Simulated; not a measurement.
Results of a calculation; reference values are marked as such.
Valence configurations of Db II (all share [Rn]). Code: a radial shooting solver on a logarithmic mesh with Libxc functionals. Model: Dirac Kohn-Sham, PBEsol, spin-unpolarised, spherical densities, point nucleus; open shells fill j = l - 1/2 first. Energies are relative to 5f14 6d2 7s2; eigenvalues in eV.

valence	E (eV)	e(5f5/2)	e(5f7/2)	e(6d3/2)	e(7p1/2)	e(7s1/2)
5f14 6d2 7s2	0.000	-33.088	-29.756	-11.223	-	-13.290
5f14 6d2 7s1.5 7p0.5	2.589	-33.674	-30.341	-11.674	-8.433	-13.635
5f14 6d1 7s2 7p1	3.554	-36.128	-32.789	-13.243	-9.206	-14.675
5f14 6d1.5 7s2 7p0.5	1.658	-34.595	-31.259	-12.230	-8.679	-13.988
5f13.5 6d1 7s2 7p1.5	16.228	-40.405	-37.002	-14.960	-9.877	-15.644
5f13 6d3 7s2	20.501	-38.422	-34.971	-12.486	-	-13.831
5f12 6d4 7s2	44.997	-43.787	-40.218	-13.697	-	-14.293
5f14 6d2 7s1 7p1	5.202	-34.249	-30.916	-12.114	-8.719	-13.968
5f13 6d2 7s1.5 7p1.5	27.946	-42.099	-38.641	-15.021	-9.771	-15.551
5f13 6d2 7s2 7p1	25.068	-41.546	-38.088	-14.593	-9.507	-15.238

NIST lists [Rn] 5f14 6d2 7s2 as the ground configuration; this level of theory agrees among the configurations tried. The energies are those of spherical spin-averaged densities, not of single terms.

Timing: 10 timed runs behind this took 0.31 to 0.34 s of wall time each (median 0.33 s), on one thread (processor not recorded).
